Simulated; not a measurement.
HClGeO, SMILES `[OH][Ge][Cl]` (lower singlet) (charge 0, multiplicity 1). This singlet lies 2.77 eV below the relaxed triplet at the level frozen-core CCSD(T)/cc-pVTZ.

Cartesian coordinates (Å):
SMILES: [OH][Ge][Cl]
```xyz
4

O     -0.8315    -0.4009     0.0222
Ge     0.4056     0.8988    -0.0522
Cl     2.1622    -0.4328     0.0310
H     -1.7363    -0.0651    -0.0010
```
Charge 0, multiplicity 1.

Question: Give the natural occupations of the active orbitals, the CASSCF energy and the corrected energy for frozen-core SC-NEVPT2@CASSCF(2e,2o)/cc-pVTZ // B3LYP-D3(BJ)/def2-TZVP run with an electronic-structure code.

Answer: 
```yaml
natural_occupations: 1.98, 0.02
CASSCF energy: -2610.4936 Ha
corrected_energy: -2611.0695 Ha
```
